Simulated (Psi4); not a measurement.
F$_{6}$Ga$_{2}$, singlet, geometry from GFN2-xTB (such geometries of metal compounds can be far from the true shape).

Psi4 was given this input:
```
memory 2 GB

molecule mol {
0 1
  Ga    1.493441   -0.012193    0.004877
  Ga   -1.493441    0.012193   -0.004877
  F     0.009976    1.223662    0.004357
  F     2.246525   -0.023817    1.544930
  F     2.256656   -0.012949   -1.530225
  F    -0.009976   -1.223662   -0.004357
  F    -2.256656    0.012949    1.530225
  F    -2.246525    0.023817   -1.544930
}

set basis 3-21g
set reference rks

energy('cam-b3lyp')
print_variables()
```

Task: What does this run give for the dipole moment, nuclear repulsion energy, number of basis functions?

Result: 
The dipole moment comes out as 0.00 D. The nuclear repulsion energy comes out as 1161.3498 Eh and the number of basis functions comes out as 100.
